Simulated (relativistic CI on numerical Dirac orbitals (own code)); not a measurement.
# Lr LXXXII: sensitivity of the levels to the model

Base calculation: Dirac-Coulomb-Breit CI, KLI orbitals optimised for each configuration, model QED (radiative potential, 1s self-energy scaled to tabulated hydrogen-like ionisation energies), unscaled Slater integrals.

CI space (outside the closed core [Ne]): 3s²3p⁶3d⁴, 3s²3p⁵3d⁵, 3s²3p⁴3d⁶, 3s3p⁶3d⁵, 3p⁶3d⁶, 3s3p⁵3d⁶, 3s²3p⁶3d³4s, 3s²3p⁶3d³4p, 3s²3p⁶3d³4d, 3s²3p⁵3d⁴4s, 3s²3p⁶3d³4f, 3s²3p⁶3d²4s², 3s²3p⁶3d²4s4p, 3s²3p⁶3d²4s4d, 3s3p⁶3d⁴4s, 3s²3p⁶3d³5s. Levels of other configurations are missing.

Variants: (1) P86 correlation estimate; (2) QED terms removed; (3) Breit term removed. Shifts of the energy above 3s²3p⁶3d⁴ ³P0, in eV, for the lowest level and the first level of each name with at least 55 % of one term (blank where a level changes its place among those of its configuration and J or its character, or is not in the variant):

```csv
Level,Base,Δ(1),Δ(2),Δ(3)
3s²3p⁶3d⁴ ³P0,0.00,0.00,0.00,0.00
3s²3p⁶3d⁴ ⁵D2,670.02,0.00,-1.43,+13.03
3s²3p⁶3d⁴ ⁵D0,671.93,0.00,-1.43,+11.77
3s²3p⁶3d⁴ ³H5,680.58,0.00,-1.43,+19.58
3s²3p⁶3d⁴ ¹I6,683.20,0.00,-1.44,+23.00
3s²3p⁶3d⁴ ³F4,727.97,0.00,-1.43,+15.91
3s²3p⁶3d⁴ ¹S0,780.97,0.00,-1.42,+10.39
3s²3p⁶3d⁴ ³H6,1025.91,0.00,-2.15,+28.12
3s²3p⁶3d⁴ ³G5,1026.91,0.00,-2.15,+25.46
3s²3p⁶3d⁴ ³P1,1070.33,0.00,-2.14,+17.58
3s²3p⁵3d⁵ ³P°0,1208.47,+0.45,+2.45,+14.89
```

At this charge energies of transitions that change n are usually good to better than 1 %, and those within a shell (Δn = 0) to a few per cent.

Ionisation energy from the two ground configurations alone: base 11475.2 eV; Breit term removed 11492.5 eV. The NIST ASD value (theoretical) is 11470 eV.

LS names give the leading component of a level, which can be under half, so a name can repeat, a term be missing and a line seem to break the LS rules.

Cost: 4 timed runs behind this took 1.4 to 2 s of wall time each, on one thread (processor not recorded).
